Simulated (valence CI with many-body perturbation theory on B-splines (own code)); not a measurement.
# Es⁵⁸⁺: magnetic and hyperfine properties of the levels

Calculated by relativistic CI+MBPT: five valence electrons over a frozen Dirac-Fock core [Kr], a basis of 7 s, 7 p, 8 d, 6 f, 4 g, 1 h functions for each j, with the one-electron correlation potential Σ1, the two-electron term Σ2, the three-electron term Σ3, Breit, model QED; selected CI, second order for the rest (own B-spline code, finite nucleus).

No measured spectrum was set against this ion. As an estimate, large intervals hold to a few tenths of a per cent, small ones and those within an open d or f shell to about a per cent. The list stops below the first excitations out of the core. Only levels of the ground parity were solved; by the run's estimate the other parity begins above the list, which can be wrong where configurations are misplaced.

A/g_I is the dipole constant over the nuclear g factor μ/I (μ in nuclear magnetons, uniformly magnetised nucleus), B/Q the quadrupole constant per barn. Both hold the static response of the core; the bare values leave it out. Large factors of s and p1/2 electrons are usually good to 5 to 10 %; those of open d and f shells near neutrality can be off by tens of per cent, and small factors of p3/2, d and f electrons come from cancelling terms and can be off by a factor of two or in sign, in half-filled shells by more. B is blank for J = 1/2, where it vanishes, and for nearly pure S terms. Energies count from the lowest level.

Levels are named by their leading jj configuration (3d3/2^4 stands for four electrons in 3d with j = 3/2), which in mixed levels can hold well under half, so a name can repeat and another be missing. Letters in brackets count levels of one name in rising energy.

```csv
Level,E (cm⁻¹),g,A/g_I (MHz),A/g_I bare,B/Q (MHz/b),B/Q bare
(4d3/2^4 4d5/2) J=5/2,0,1.228,30300,31900,67400,64700
(4d3/2^3 4d5/2^2) J=5/2 [a],611190,1.319,15600,17800,20600,19600
(4d3/2^3 4d5/2^2) J=7/2 [a],664480,1.170,34300,35400,78300,75700
(4d3/2^3 4d5/2^2) J=3/2 [a],673280,1.113,47300,48100,59700,57600
(4d3/2^3 4d5/2^2) J=11/2,675310,1.090,47300,47800,-11400,-11800
(4d3/2^3 4d5/2^2) J=9/2,699660,1.127,41500,42200,74900,72300
(4d3/2^3 4d5/2^2) J=5/2 [b],718250,1.119,43100,43800,-7700,-7330
(4d3/2^3 4d5/2^2) J=7/2 [b],736580,1.056,52700,53000,-88100,-85200
(4d3/2^3 4d5/2^2) J=1/2,740650,1.703,-30500,-25500,,
(4d3/2^3 4d5/2^2) J=3/2 [b],826470,0.810,85100,83600,-84200,-81500
(4d3/2^2 4d5/2^3) J=5/2 [a],1268800,1.344,8320,10600,2420,2360
(4d3/2^2 4d5/2^3) J=7/2 [a],1313100,1.209,29100,30500,-1430,-1390
(4d3/2^2 4d5/2^3) J=11/2,1319100,1.094,45600,46100,587,597
(4d3/2^2 4d5/2^3) J=9/2 [a],1326300,1.142,38700,39600,-3850,-3740
(4d3/2^2 4d5/2^3) J=1/2 [a],1346500,0.408,146000,142000,,
(4d3/2^2 4d5/2^3) J=13/2,1347000,1.068,49600,50000,-14.4,13.6
(4d3/2^2 4d5/2^3) J=3/2 [a],1355800,1.157,37300,38300,210,155
(4d3/2^2 4d5/2^3) J=5/2 [b],1359200,1.019,56500,56500,-3970,-3790
(4d3/2^2 4d5/2^3) J=9/2 [b],1387900,1.102,44700,45200,849,825
(4d3/2^2 4d5/2^3) J=7/2 [b],1397800,0.983,61900,61700,-2190,-2110
(4d3/2^2 4d5/2^3) J=3/2 [b],1404700,0.866,78300,77200,4130,4080
(4d3/2^2 4d5/2^3) J=5/2 [c],1404900,1.052,51700,51900,3130,2970
(4d3/2^2 4d5/2^3) J=1/2 [b],1435300,1.735,-44800,-39700,,
(4d3/2^2 4d5/2^3) J=7/2 [c],1439300,1.027,55700,55800,1930,1860
(4d3/2^2 4d5/2^3) J=9/2 [c],1479700,1.102,44600,45200,11100,10800
(4d3/2^2 4d5/2^3) J=3/2 [c],1544600,1.178,34000,35100,-9590,-9320
(4d3/2^2 4d5/2^3) J=5/2 [d],1568700,1.175,34100,35200,8400,8160
```

The calculation behind this took 3.5 min of wall time on one thread of Arm Neoverse V2. The host was shared, so the time is rough.
